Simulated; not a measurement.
The numbers below are computed, except where a source is named.
Ionisation ladder of protactinium, from Pa III to Pa XXIV. Each ion is in the ground configuration listed by NIST, and IE = E(next ion) - E(this ion). Code: a radial shooting solver on a logarithmic mesh with Libxc functionals. Model: scalar-relativistic Kohn-Sham, SCAN, spin-polarised, spherical densities, finite nucleus; open shells are filled with parallel spins first (spin-orbit coupling, left out, can overturn this in heavy ions); meta-GGA in the generalised Kohn-Sham scheme; Fermi nuclear charge, rms radius 5.6995 fm.

Pa III: configuration [Rn] 5f2 6d1; E (hartree) -27194.0725; IE, Delta-SCF (eV) 18.151; -e(HOMO) (eV) 14.442; HOMO 6d up; <r> HOMO (bohr) 2.76; IE, NIST (eV) 18.6; kind semi-emp.; error (eV) -0.449
Pa IV: configuration [Rn] 5f2; E (hartree) -27193.4055; IE, Delta-SCF (eV) 31.132; -e(HOMO) (eV) 24.563; HOMO 5f up; <r> HOMO (bohr) 1.48; IE, NIST (eV) 30.9; kind semi-emp.; error (eV) +0.232
Pa V: configuration [Rn] 5f1; E (hartree) -27192.2614; IE, Delta-SCF (eV) 45.049; -e(HOMO) (eV) 37.820; HOMO 5f up; <r> HOMO (bohr) 1.38; IE, NIST (eV) 44.3; kind theory; error (eV) +0.749
Pa VI: configuration [Rn]; E (hartree) -27190.6059; IE, Delta-SCF (eV) 76.554; -e(HOMO) (eV) 70.600; HOMO 6p; <r> HOMO (bohr) 1.71; IE, NIST (eV) 72; kind theory; error (eV) +4.554
Pa VII: configuration [Hg] 6p5; E (hartree) -27187.7926; IE, Delta-SCF (eV) 88.565; -e(HOMO) (eV) 82.622; HOMO 6p down; <r> HOMO (bohr) 1.68; IE, NIST (eV) 85; kind theory; error (eV) +3.465
Pa VIII: configuration [Hg] 6p4; E (hartree) -27184.5379; IE, Delta-SCF (eV) 100.91; -e(HOMO) (eV) 94.779; HOMO 6p down; <r> HOMO (bohr) 1.65; IE, NIST (eV) 99; kind theory; error (eV) +2.0
Pa IX: configuration [Hg] 6p3; E (hartree) -27180.8295; IE, Delta-SCF (eV) 118.36; -e(HOMO) (eV) 111.82; HOMO 6p up; <r> HOMO (bohr) 1.61; IE, NIST (eV) 111; kind theory; error (eV) +7.4
Pa X: configuration [Hg] 6p2; E (hartree) -27176.4797; IE, Delta-SCF (eV) 131.46; -e(HOMO) (eV) 125.05; HOMO 6p up; <r> HOMO (bohr) 1.58; IE, NIST (eV) 137; kind theory; error (eV) -5.5
Pa XI: configuration [Hg] 6p1; E (hartree) -27171.6485; IE, Delta-SCF (eV) 144.75; -e(HOMO) (eV) 138.14; HOMO 6p up; <r> HOMO (bohr) 1.56; IE, NIST (eV) 153; kind theory; error (eV) -8.3
Pa XII: configuration [Hg]; E (hartree) -27166.3292; IE, Delta-SCF (eV) 189.62; -e(HOMO) (eV) 182.72; HOMO 6s; <r> HOMO (bohr) 1.36; IE, NIST (eV) 187; kind theory; error (eV) +2.6
Pa XIII: configuration [Xe] 4f14 5d10 6s1; E (hartree) -27159.3609; IE, Delta-SCF (eV) 207.02; -e(HOMO) (eV) 199.95; HOMO 6s up; <r> HOMO (bohr) 1.34; IE, NIST (eV) 203; kind theory; error (eV) +4.0
Pa XIV: configuration [Xe] 4f14 5d10; E (hartree) -27151.7529; IE, Delta-SCF (eV) 296.80; -e(HOMO) (eV) 284.80; HOMO 5d; <r> HOMO (bohr) 0.866; IE, NIST (eV) 292; kind theory; error (eV) +4.8
Pa XV: configuration [Xe] 4f14 5d9; E (hartree) -27140.8457; IE, Delta-SCF (eV) 321.39; -e(HOMO) (eV) 309.23; HOMO 5d down; <r> HOMO (bohr) 0.855; IE, NIST (eV) 316; kind theory; error (eV) +5.4
Pa XVI: configuration [Xe] 4f14 5d8; E (hartree) -27129.0348; IE, Delta-SCF (eV) 346.32; -e(HOMO) (eV) 334.01; HOMO 5d down; <r> HOMO (bohr) 0.845; IE, NIST (eV) 342; kind theory; error (eV) +4.3
Pa XVII: configuration [Xe] 4f14 5d7; E (hartree) -27116.3079; IE, Delta-SCF (eV) 371.52; -e(HOMO) (eV) 359.10; HOMO 5d down; <r> HOMO (bohr) 0.835; IE, NIST (eV) 369; kind theory; error (eV) +2.5
Pa XVIII: configuration [Xe] 4f14 5d6; E (hartree) -27102.6547; IE, Delta-SCF (eV) 396.89; -e(HOMO) (eV) 384.46; HOMO 5d down; <r> HOMO (bohr) 0.825; IE, NIST (eV) 395; kind theory; error (eV) +1.9
Pa XIX: configuration [Xe] 4f14 5d5; E (hartree) -27088.0691; IE, Delta-SCF (eV) 432.47; -e(HOMO) (eV) 419.38; HOMO 5d up; <r> HOMO (bohr) 0.816; IE, NIST (eV) 423; kind theory; error (eV) +9.5
Pa XX: configuration [Xe] 4f14 5d4; E (hartree) -27072.1760; IE, Delta-SCF (eV) 459.41; -e(HOMO) (eV) 446.18; HOMO 5d up; <r> HOMO (bohr) 0.807; IE, NIST (eV) 460; kind theory; error (eV) -0.6
Pa XXI: configuration [Xe] 4f14 5d3; E (hartree) -27055.2929; IE, Delta-SCF (eV) 486.63; -e(HOMO) (eV) 473.27; HOMO 5d up; <r> HOMO (bohr) 0.798; IE, NIST (eV) 488; kind theory; error (eV) -1.4
Pa XXII: configuration [Xe] 4f14 5d2; E (hartree) -27037.4095; IE, Delta-SCF (eV) 514.06; -e(HOMO) (eV) 500.62; HOMO 5d up; <r> HOMO (bohr) 0.790; IE, NIST (eV) 518; kind theory; error (eV) -3.9
Pa XXIII: configuration [Xe] 4f14 5d1; E (hartree) -27018.5183; IE, Delta-SCF (eV) 541.64; -e(HOMO) (eV) 528.18; HOMO 5d up; <r> HOMO (bohr) 0.782; IE, NIST (eV) 546; kind theory; error (eV) -4.4
Pa XXIV: configuration [Xe] 4f14; E (hartree) -26998.6135; IE, Delta-SCF (eV) 692.84; -e(HOMO) (eV) 678.42; HOMO 5p; <r> HOMO (bohr) 0.707; IE, NIST (eV) 690; kind theory; error (eV) +2.8

Reference values: NIST Atomic Spectra Database (exp. = measured, semi-emp. = semi-empirical, theory = theoretical value adopted there). Errors are taken from the NIST values before rounding. The ionisation energy per charge of the ion left behind rises most, in proportion, at Pa VI ([Rn]), from 9.010 to 12.759 eV. Open shells are spherical and high-spin; term and fine-structure splittings are not resolved. Spin-orbit splitting is averaged out at the scalar-relativistic level.

Timing: 23 timed runs behind this took 0.21 to 0.32 s of wall time each (median 0.23 s), on one thread (processor not recorded).
